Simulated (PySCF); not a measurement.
**Radial density of Fm⁹³⁺ (fermium, charge +93)**

M06-L, [He] 2s2 2p3, high-spin 4S determinant. Calculation: PySCF 2.14, in an uncontracted even-tempered set (17 s from 89 bohr⁻², ratio 2.2; 10 p from 120 bohr⁻², ratio 2.2; 5 d from 420 bohr⁻², ratio 2.4; 5 f from 630 bohr⁻², ratio 2.4; 4 g from 950 bohr⁻², ratio 2.4); no relativity, point nucleus.

| r (bohr) | 4πr²ρ (e/bohr) | 4πr²(ρα − ρβ) |
| --- | --- | --- |
| 0.000248 | 0.5171 | 0.0000 |
| 0.000416 | 1.414 | 0.0001 |
| 0.000700 | 3.781 | 0.0006 |
| 0.00118 | 9.724 | 0.0029 |
| 0.00198 | 23.43 | 0.0165 |
| 0.00333 | 50.57 | 0.1020 |
| 0.00561 | 90.73 | 0.6343 |
| 0.00943 | 120.0 | 3.4948 |
| 0.0159 | 101.3 | 14.8144 |
| 0.0267 | 73.65 | 41.0444 |
| 0.0449 | 91.26 | 55.8608 |
| 0.0755 | 46.96 | 22.9823 |
| 0.127 | 2.981 | 1.2624 |
| 0.214 | 0.007086 | 0.0023 |

A non-relativistic calculation at this Z misses sizeable relativistic shifts. Spin-orbit coupling, which splits the p, d and f shells strongly at this Z, is absent. Spin-orbit coupling is strong in this species (close to jj coupling), so the high-spin LS determinant is a model state, not a physical level.
